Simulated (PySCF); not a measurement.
Tb(CH3)3 at several levels of theory

Computed with PySCF 2.14.0 (density fitting, no spin-orbit coupling) at the geometry relaxed with PBE0:

```xyz
13
Tb(CH3)3 (singlet in the valence; each metal's 4f electrons, 8 of them, lie in its core potential, out of spins and levels)
Tb    0.0000    0.0000   -0.8203
C     2.2132    0.0002    0.0391
H     2.9974    0.3107   -0.6797
H     2.2906    0.6995    0.8945
H     2.5122   -0.9956    0.4195
C    -1.1068    1.9166    0.0391
H    -1.7678    2.4404   -0.6797
H    -1.7511    1.6340    0.8945
H    -0.3939    2.6734    0.4195
C    -1.1064   -1.9168    0.0391
H    -1.2296   -2.7512   -0.6797
H    -0.5396   -2.3335    0.8945
H    -2.1183   -1.6778    0.4195
```

```
level                                                 basis    state  HOMO (eV)  gap (eV)  charge on Tb1 (e)  population of f-type functions on Tb1 (polarisation alone where 4f lies in the core)  dipole about the centre of mass (D)  largest force component (eV/Å)
 PBE0     Tb lcecp-1-SVP with ECP54, C def2-SVP, H def2-SVP  singlet      -6.18      4.53               1.10                                                                                  0.03                                 4.37                            0.02
 PBE0  Tb lcecp-1-TZVP with ECP54, C def2-TZVP, H def2-TZVP  singlet      -6.27      4.56               1.50                                                                                  0.03                                 4.58                            0.28
```

In the lcecp rows the 4f levels are missing from HOMO and gap, and the state counts the valence alone.

Charges are Mulliken's, which hang on the basis. The relaxation used the grid (50, 194), these runs (75, 302) or, all-electron (x2c bases, spin-free X2C Hamiltonian), (99, 590).

(1) A further run in the first row's basis gives HOMO (eV) -5.51, gap (eV) 3.63, charge on Tb1 (e) 1.11, population of f-type functions on Tb1 (polarisation alone where 4f lies in the core) 0.03, dipole about the centre of mass (D) 4.38, largest force component (eV/Å) 0.20. Which level was it?
A. TPSSh
B. wB97X

An lcecp potential fixes the number of 4f electrons, so in runs with it no electron can move into or out of that shell.

Answers

(1) A. The others give HOMO -8.55 eV (wB97X).

Run times: 4 timed runs behind this (inputs of 13 atoms) took 8.5 to 25 s of wall time each, on 2 threads of Intel Xeon 6975P-C (Granite Rapids). The hosts were shared with other jobs, which can slow a run.
